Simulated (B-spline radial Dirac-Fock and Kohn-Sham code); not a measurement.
Level of theory: a relativistic independent-particle model: LDA orbitals of the hole state, radiative multipoles to third order, Auger rates from the Coulomb interaction with a continuum orbital, Dirac-Fock energies; a radial atomic solver. Free neutral atoms.

Q: Order these holes by fluorescence yield, smallest first.
A. Am M4 (3d3/2)
B. In L3 (2p3/2)
C. Sn K (1s)
D. Ne K (1s)
E. Sc L3 (2p3/2)

A: E (0.000670), D (0.0158), A (0.0543), B (0.0662), C (0.859).

Values without a named source are computed, but for edge energies of neutral atoms, which are taken from tables.
